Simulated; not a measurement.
Neutral moscovium, 115 electrons, occupied as [Rn] 5f14 6d10 7s2 7p3 (a chosen configuration; the ground configuration is not known). Calculated with a radial shooting solver on a logarithmic mesh with Libxc functionals: non-relativistic Kohn-Sham, LDA (Slater exchange, Perdew-Wang correlation), spin-polarised, spherical densities, point nucleus; open shells are filled with parallel spins first (spin-orbit coupling, left out, can overturn this in heavy ions); relativity is left out, which matters for an element this heavy.

Unscreened Slater integrals over Kohn-Sham orbitals (hartree). They are taken over the spin-up orbitals.

integral      value
F0(7p,7p)   0.27123
F2(7p,7p)   0.14726
F0(7p,7s)   0.29615
G1(7p,7s)   0.19482
F0(7p,6d)   0.33712
F2(7p,6d)  0.099813
G1(7p,6d)  0.030428
G3(7p,6d)  0.027313
F0(7p,6p)   0.34332
F2(7p,6p)  0.079296
G0(7p,6p)  0.011447
G2(7p,6p)  0.016095
F0(7s,7s)   0.33165
F0(7s,6d)   0.39982
G2(7s,6d)  0.056755
F0(7s,6p)   0.41025
G1(7s,6p)  0.024779
F0(6d,6d)   0.63219
F2(6d,6d)   0.34036
F4(6d,6d)   0.23092
F0(6d,6p)   0.69015
F2(6d,6p)   0.36359
G1(6d,6p)   0.44686
G3(6d,6p)   0.28245
F0(6p,6p)   0.77183
F2(6p,6p)   0.42457

Derived for the open shells (J is the average intra-shell exchange parameter used in DFT+U). 7p: J = F2/5 = 0.02945 hartree.

The calculation behind this needed 0.33 s (wall time) on one thread (processor not recorded).
